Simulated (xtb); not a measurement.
O$_{2}$Zr, charge +2, singlet, geometry from GFN2-xTB of the parent state (such geometries of metal compounds can be far from the true shape) (the multiplicity is a formal guess); GFN2-xTB (xtb 6.7.1).

xtb was given this input:
```
$ xtb mol.xyz --gfn 2 --chrg 2 --uhf 0 --json

# file mol.xyz
3

Zr    -0.15826003    -0.17493685    -0.22637589
O      1.46587311     0.63453628    -0.33464232
O     -0.67457295     0.24014796     1.46652175
```

Task: Predict the main parts of the log of this xtb run.

Result: 
```
   ID    Z sym.   atoms
    1   40 Zr     1
    2    8 O      2, 3

           -------------------------------------------------
          |                Calculation Setup                |
           -------------------------------------------------

           -------------------------------------------------
          |                 G F N 2 - x T B                 |
           -------------------------------------------------

          ...................................................
          :                      SETUP                      :
          :.................................................:
          :  # basis functions                  18          :
          :  # atomic orbitals                  17          :
          :  # shells                            7          :
          :  # electrons                        14          :
          :  max. iterations                   250          :
          :  Hamiltonian                  GFN2-xTB          :
          :  restarted?                      false          :
          :  GBSA solvation                  false          :
          :  PC potential                    false          :
          :  electronic temp.          300.0000000     K    :
          :  accuracy                    1.0000000          :
          :  -> integral cutoff          0.2500000E+02      :
          :  -> integral neglect         0.1000000E-07      :
          :  -> SCF convergence          0.1000000E-05 Eh   :
          :  -> wf. convergence          0.1000000E-03 e    :
          :  Broyden damping             0.4000000          :
          :  net charge                          2          :
          :  unpaired electrons                  0          :
          ...................................................

 iter      E             dE          RMSdq      gap      omega  full diag
   1     -7.8092404 -0.780924E+01  0.277E+01    0.14       0.0  T
   2     -8.1551435 -0.345903E+00  0.141E+01    0.03       1.0  T
   3     -8.2175445 -0.624010E-01  0.114E+01    0.11       1.0  T
   4     -8.2104676  0.707690E-02  0.333E+00    0.24       1.0  T
   5     -8.2249090 -0.144414E-01  0.161E+00    0.19       1.0  T
   6     -8.2265590 -0.165004E-02  0.134E+00    0.21       1.0  T
   7     -8.2291781 -0.261914E-02  0.281E-01    0.27       1.0  T
   8     -8.2290852  0.929287E-04  0.287E-01    0.27       1.0  T
   9     -8.2291802 -0.950010E-04  0.249E-01    0.26       1.0  T
[...]
         :: total energy              -8.193471035485 Eh    ::
[...]
        12                         -0.8053745             -21.9154
        13                         -0.7407798             -20.1576
        14                         -0.7129251             -19.3997
        15                         -0.5956025             -16.2072
        16                         -0.3378611              -9.1937
        17                         -0.3303297              -8.9887
      -------------------------------------------------------------
                  HL-Gap            0.0098304 Eh            0.2675 eV
             Fermi-level           -1.0232272 Eh          -27.8434 eV

     #   Z          covCN         q      C6AA      α(0)
     1  40 Zr       1.404     1.757   389.264    45.187
     2   8 O        0.702     0.121    13.620     4.945
     3   8 O        0.702     0.121    13.620     4.945

 Mol. C6AA /au·bohr⁶  :        705.166054
 Mol. C8AA /au·bohr⁸  :      80765.834332
 Mol. α(0) /au        :         55.076580

Wiberg/Mayer (AO) data.
largest (>0.10) Wiberg bond orders for each atom

 ---------------------------------------------------------------------------
     #   Z sym  total        # sym  WBO       # sym  WBO       # sym  WBO
 ---------------------------------------------------------------------------
     1  40 Zr   3.274 --     2 O    1.637     3 O    1.637
     2   8 O    2.464 --     1 Zr   1.637     3 O    0.827
     3   8 O    2.464 --     1 Zr   1.637     2 O    0.827
 ---------------------------------------------------------------------------

Topologies differ in total number of bonds
Writing topology from bond orders to xtbtopo.mol

molecular dipole:
                 x           y           z       tot (Debye)
 q only:       -0.344      -0.380      -0.492
   full:       -1.107      -1.224      -1.584       5.814
molecular quadrupole (traceless):
                xx          xy          yy          xz          yz          zz
 q only:        0.439       0.760      -0.903      -0.625       0.464       0.464
  q+dip:       -0.433       1.775      -0.580       1.755       2.329       1.013
   full:       -1.752       0.112       1.771       3.913       1.621      -0.019

           -------------------------------------------------
          | TOTAL ENERGY               -8.193471035485 Eh   |
          | GRADIENT NORM               0.063293986559 Eh/α |
          | HOMO-LUMO GAP               0.267499406801 eV   |
           -------------------------------------------------

normal termination of xtb
```
